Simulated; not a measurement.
Calculated with an electronic-structure code (gas phase, PBE0-D4/def2-TZVP geometries, no zero-point term in ΔE). CBS: MP2 limit from def2 TZ/QZ plus the TZ coupled-cluster correction, frozen cores. DFT in def2-TZVPP. HSE06 is defined as in plane-wave codes. For Ge outer-core shells are correlated without core-valence functions, which leaves a few kJ/mol of doubt a bond. Scalar relativity is left out up to krypton. One conformer a species, not always the lowest.

Reaction (substitution at a C–Si bond): `C[SiH2]C(F)S` + `[NH2][GeH]([F])[Cl]` → `C[NH][GeH]([F])[Cl]` + `FC([SiH3])S`

`C[SiH2]C(F)S`:

Z-matrix (Å, degrees):
```
C
Si 1 1.866
H 1 1.093 2 109.9
H 1 1.093 2 110.5 3 119.0
H 1 1.092 2 112.1 3 -119.5
C 2 1.904 1 110.8 3 -171.1
H 2 1.488 1 110.4 3 -52.5
H 2 1.486 1 111.9 3 69.3
S 6 1.790 2 113.8 1 -58.2
F 6 1.394 2 109.3 1 67.5
H 6 1.095 2 110.4 1 -174.8
H 9 1.343 6 97.6 2 45.6
```

`[NH2][GeH]([F])[Cl]`:

Z-matrix (Å, degrees):
```
Ge
F 1 1.738
Cl 1 2.129 2 105.2
N 1 1.803 2 112.3 3 116.1
H 1 1.525 2 106.3 3 -119.2
H 4 1.010 1 115.0 2 -70.6
H 4 1.010 1 115.6 2 59.4
```

`C[NH][GeH]([F])[Cl]`:

Z-matrix (Å, degrees):
```
C
N 1 1.453
H 1 1.093 2 109.8
H 1 1.096 2 114.0 3 -121.8
H 1 1.093 2 109.7 3 117.2
Ge 2 1.801 1 119.9 3 -163.5
H 2 1.010 1 113.0 3 58.9
Cl 6 2.152 2 114.1 1 -64.1
F 6 1.726 2 105.3 1 -178.6
H 6 1.526 2 113.3 1 60.6
```

`FC([SiH3])S`:

Cartesian coordinates in Å:
```
F -1.678 0.606 0.755
C -0.459 -0.062 0.782
Si 0.694 0.644 -0.553
S -0.655 -1.834 0.626
H -0.033 0.078 1.781
H 2.056 0.102 -0.331
H 0.714 2.127 -0.476
H 0.176 0.209 -1.876
H -0.816 -1.871 -0.709
```

| level | ΔE (kJ/mol) | difference from CCSD(T)/CBS |
| --- | --- | --- |
| r2SCANh-D4 | 88.7 | 2.2 |
| HSE06-D4 | 85.4 | -1.1 |
| BHLYP-D4 | 83.3 | -3.2 |
| ωB97M-V | 88.3 | 1.8 |
| r2SCAN | 88.2 | 1.7 |
| PBE0 | 84.6 | -1.9 |
| r2SCANh | 88.4 | 1.9 |
| r2SCAN0 | 88.5 | 2.0 |
| BHLYP | 81.9 | -4.6 |
| CAM-B3LYP | 82.2 | -4.3 |
| RPA@PBE/def2-TZVPP | 76.5 | -10.0 |
| HF/def2-SVP | 65.9 | -20.6 |
| SCS-MP2/def2-TZVPP | 82.9 | -3.6 |
| CCSD(T)/def2-TZVPP | 84.2 | -2.3 |
| MP2/def2-QZVPP | 89.9 | 3.4 |
| HF/CBS(def2) | 76.3 | -10.2 |
| CCSD(T)/CBS | 86.5 | 0 |

Largest T1 diagnostic among the species: 0.012.

Leaving LDA and LC-ωPBE aside and taking each functional with its dispersion term where it has one, the values, not all of them listed here, spread over 10.0 kJ/mol, from BLYP-D4 to B97M-V. At CCSD(T), def2-SVP lies −19.6 kJ/mol from the extrapolated value and def2-TZVPP −2.3 kJ/mol. In def2-TZVPP, CCSD(T) changes the Hartree–Fock value by +7.5 kJ/mol (the triples alone add +0.6 kJ/mol) and MP2 changes it by +12.0 kJ/mol.

CCSD(T)/CBS has its own doubt, a few kJ/mol and more with outer-core shells, so smaller differences from it don't rank the levels.

Wall-clock times of runs on species here (7 to 12 atoms): BLYP-D4/def2-TZVPP single point (4 runs), 2.7 to 4.9 s each on 2 to 4 threads; PBE0-D4/def2-TZVPP single point (4 runs), 2.1 to 7 s each on 2 to 4 threads; HSE06-D4/def2-TZVPP single point, 6 s on 2 threads; B97M-V/def2-TZVPP single point (4 runs), 12 to 15 s each on 2 to 4 threads; PBE0-D4/def2-TZVP relaxation (4 runs), 15 s to 1.7 min each on 2 to 4 threads, plus one NVIDIA H100 GPU for one of the runs; PBE0-D4/def2-TZVP vibrational analysis (4 runs), 96 s to 4.4 min each on 2 to 4 threads, plus one NVIDIA H100 GPU for one of the runs. They ran on various AMD EPYC, Arm Neoverse and Intel Xeon processors (where recorded). Some hosts and some GPUs were shared with other jobs. The program was a development build.
